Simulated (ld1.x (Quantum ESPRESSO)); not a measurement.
**protactinium (Pa): TM pseudisation with PBEsol, scalar-relativistic reference atom.**

ld1.x (Quantum ESPRESSO) 7.5 input, shortened:

```
&input
   title='Pa', zed=91., rel=1, dft='PBESOL', iswitch=3,
   config='[Rn] 5f2 6d1 7s0 7p0'
 /
 &inputp
   pseudotype=2, tm=.true., lloc=0,
   nlcc=.true., new_core_ps=.true.
 /
4
6P  2  1   6.00   0.00  2.30  2.30  0.0
6D  3  2   1.00   0.00  3.60  3.60  0.0
5F  4  3   2.00   0.00  1.10  1.10  0.0
6S  1  0   2.00   0.00  2.05  2.05  0.0
 &test
   configts(1)='5f2 6s2 6p6 6d1 7s0 7p0'
 /
```

All-electron outer shells of the reference configuration (PBEsol, scalar-relativistic, ld1.x):

```json
{"shell": "5p", "level (eV)": "-209.67", "outermost node (bohr)": "0.41", "outermost maximum (bohr)": "0.71"}
{"shell": "5d", "level (eV)": "-105.91", "outermost node (bohr)": "0.43", "outermost maximum (bohr)": "0.82"}
{"shell": "6s", "level (eV)": "-58.60", "outermost node (bohr)": "0.80", "outermost maximum (bohr)": "1.39"}
{"shell": "6p", "level (eV)": "-35.22", "outermost node (bohr)": "0.91", "outermost maximum (bohr)": "1.65"}
{"shell": "5f", "level (eV)": "-15.10", "outermost node (bohr)": "0.45", "outermost maximum (bohr)": "1.11"}
{"shell": "7s", "level (eV)": "-14.54", "outermost node (bohr)": "1.78", "outermost maximum (bohr)": "3.24"}
{"shell": "6d", "level (eV)": "-13.98", "outermost node (bohr)": "1.10", "outermost maximum (bohr)": "2.34"}
{"shell": "7p", "level (eV)": "-9.84", "outermost node (bohr)": "2.19", "outermost maximum (bohr)": "4.16"}
```

What the tests gave:

```json
{"Cutoffs needed": "140 Ry and 160 Ry (the cutoffs (Ry, on a coarse ladder) from which the occupation-weighted sum of valence levels, in a spherical-Bessel basis at the reference potential, stays within 10 and 1 mRy of its value at 400 Ry)", "Ghost test": "no extra level below or beside the all-electron valence levels (p, d, f, s tested) (spherical-Bessel basis up to 400 Ry, 20 bohr box)", "Configuration tests": "4 of 7 tests not solved or not reliable; not counted: 5f2 6s2 6p6 6d1.5 7s1.5 7p0 (pseudo-atom not self-consistent, printed error -1130 eV); 5f2 6s2 6p6 6d1 7s2 7p0 (pseudo-atom not self-consistent, printed error -1127 eV); 5f2 6s2 6p6 6d1 7s1 7p1 (pseudo-atom not self-consistent, printed error -1124 eV); 1 more"}
```

Generation and tests took about 18 s on one core of a shared server CPU.
